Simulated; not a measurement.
The gradient vanishes at this geometry of [SiH5]+.

```xyz
6

Si     0.0000     0.0000     0.0000
H     -0.0001     0.0000     1.6039
H     -0.0001     0.0000    -1.6039
H      1.5397     0.0000     0.0000
H     -0.7698     1.3334     0.0000
H     -0.7698    -1.3334     0.0000
```
Charge +1, spin multiplicity 1.

Task: Minimum or saddle, according to frozen-core CCSD(T)/6-31G, restricted?

Result: Saddle of order 2, 665i, 665i cm⁻¹. Harmonic wavenumbers (cm⁻¹): 665i, 665i, 393, 703, 703, 844 (the lowest ones). The lowest imaginary mode moves mainly H2, H3. Stepping along it and relaxing lowers the energy by 74.7 kcal/mol: it ends as a complex of H3Si + H2 (closest contact Si1···H5 2.3 Å, total charge +1); an H2 unit (H3–H5 0.76 Å) sits side-on at Si1, and the point group is then Cs (very flat minimum (lowest mode 14 cm⁻¹; its symmetry is not resolved)). At the first point: The log notes that the restricted HF determinant, a minimum among restricted ones, is lowered by spin polarisation, as is common in HF with low-lying triplets, stretched bonds or diradicals. At the end point: Which piece holds the charge is not read from the run. At the end point: Distances between the pieces and their soft modes are only loosely converged.
